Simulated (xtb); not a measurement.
xtb input:

```bash
xtb mol.xyz --gfn 2 --sp --chrg 1 --uhf 2
```
mol.xyz:
```
3

Al     0.00000000     0.00000000     0.00000000
F     -0.00000000    -0.00000000    -1.59181975
F      0.00000000     0.00000000     1.59181975
```

Task: What final total energy does it print?

Result: -9.95457 Eh (GFN2-xTB).
